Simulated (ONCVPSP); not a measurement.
## Before and after: ONCV potential for neptunium

* Element: Np (Z = 93)
* Generator: ONCVPSP 4.0.1
* Type: optimised norm-conserving Vanderbilt (ONCV)
* Functional: LDA (Perdew-Zunger)
* Relativity: scalar-relativistic
* Frozen core: [Xe] 4f14 5d10
* Valence charge: 15
* Reference configuration: 5f4 6s2 6p6 6d1 7s2
* Partial waves: 6s+7s: rc 2.05 bohr, ncon 4, nbas 8, qcut 5.6 1/bohr, 2 projectors; 6p: rc 2.45 bohr, ncon 4, nbas 9, qcut 5.4 1/bohr, 1 projector; 6d: rc 2.75 bohr, ncon 5, nbas 8, qcut 3.3 1/bohr, 3 projectors, debl 1 Ha; 5f: rc 1.60 bohr, ncon 3, nbas 8, qcut 10.3 1/bohr, 2 projectors, debl 0.5 Ha
* Local potential: polynomial inside 1.00 bohr (lpopt 5, dvloc0 0 Ha)
* Core correction: polynomial model core, fcfact 0.55

Change: s: rc 3.02.

Cutoffs: the cutoffs (Ha) at which the residual kinetic energy of the hardest occupied pseudo-wave falls to 1 and 0.1 mHa per electron; they do not see the model core or the augmentation charge, which bear on the density cutoff. Errors are all-electron minus pseudo energies relative to the spin-unpolarised reference configuration.

Question: What does the change do?

Answer: The potential gets neither clearly harder nor softer (41 Ha and 46 Ha → 41 Ha and 46 Ha); both files keep a bound ghost (p, s); of the 3 tests that both files solve, the error grows in 2 and shrinks in 0 by more than 15 % and 0.3 meV (median size 10.7 → 15.2 meV).

```csv
quantity,base,changed
"cutoff, loose",41 Ha,41 Ha
"cutoff, tight",46 Ha,46 Ha
loose cutoff by channel,"s 12 Ha, p 9.1 Ha, d 4.8 Ha, f 41 Ha","s 7.2 Ha, p 9.1 Ha, d 4.8 Ha, f 41 Ha"
bound ghosts,"s, p","s, p"
GHOST(+) flags under 300 eV,"d at 49.8 eV, s at 161.2 eV",d at 49.8 eV
tests with a reliable result,3 of 4,3 of 4
"error for 5f4 6s2 6p6 6d1 7s1, meV [ΔE 7.05 eV]",-4.0,-4.7
"error for 5f4 6s2 6p6 6d1 7s0, meV [ΔE 19.61 eV]",-11,-15
"error for 5f4 6s2 6p5 6d1 7s2, meV [ΔE 28.60 eV]",-51,-51
p: phases at 2.49 bohr within 0.05 rad from the reference energy up to (Ha; the scan ends near 5),0.4,0.4
d: phases at 2.79 bohr within 0.05 rad from the reference energy up to (Ha; the scan ends near 5),to the end of the scan,to the end of the scan
f: phases at 1.62 bohr within 0.05 rad from the reference energy up to (Ha; the scan ends near 5),3.5,3.5
"rms error of d²Exc/dni dnj with the model core, mHa",0.73,1.18
```

 A true bound ghost makes a file unfit for plane-wave use even where its test errors are small: the radial tests pick states by their node count and pass the ghost by.

The phases are scanned on a grid, which can step over a narrow ghost, so a range of agreement may be shorter than given.

Time and hardware: of two timed runs behind this, the shorter took 5 s of wall time and the longer 5.4 s, on one thread (processor not recorded).
